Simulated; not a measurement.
Values are calculated unless marked as measured or tabulated.
Trend from V2+ to Db2+: ionisation energy by Delta-SCF between NIST ground configurations, and size. Code: a radial shooting solver on a logarithmic mesh with Libxc functionals. Model: scalar-relativistic Kohn-Sham, SCAN, spin-unpolarised, spherical densities, finite nucleus; meta-GGA in the generalised Kohn-Sham scheme; Fermi nuclear charge, rms radius of each element as measured or else 0.836 A^(1/3) + 0.57 fm.

species,configuration,IE (eV),NIST (eV),kind,outermost,<r> outermost (bohr)
V2+,[Ar] 3d3,28.445,29.311,exp.,3d,1.32
Nb2+,[Kr] 4d3,24.402,25.040,semi-emp.,4d,1.85
Ta2+,[Xe] 4f14 5d3,23.473,23,theory,5d,1.98
Db2+,[Rn] 5f14 6d2 7s1,24.393,23,theory,7s,2.73

Reference values: NIST Atomic Spectra Database (exp. = measured, semi-emp. = semi-empirical, theory = theoretical value adopted there). Spin polarisation and multiplet splitting are left out, so open shells lie too high by an amount that depends on their filling. Spin-orbit splitting is averaged out at the scalar-relativistic level.

Beside tabulated values, note that spin-unpolarised runs miss the spin-polarisation part of the exchange energy of open shells, and scalar-relativistic runs lack spin-orbit coupling.

Run times: 8 timed runs behind this took 0.1 to 0.23 s of wall time each (median 0.16 s), on one thread (processor not recorded).
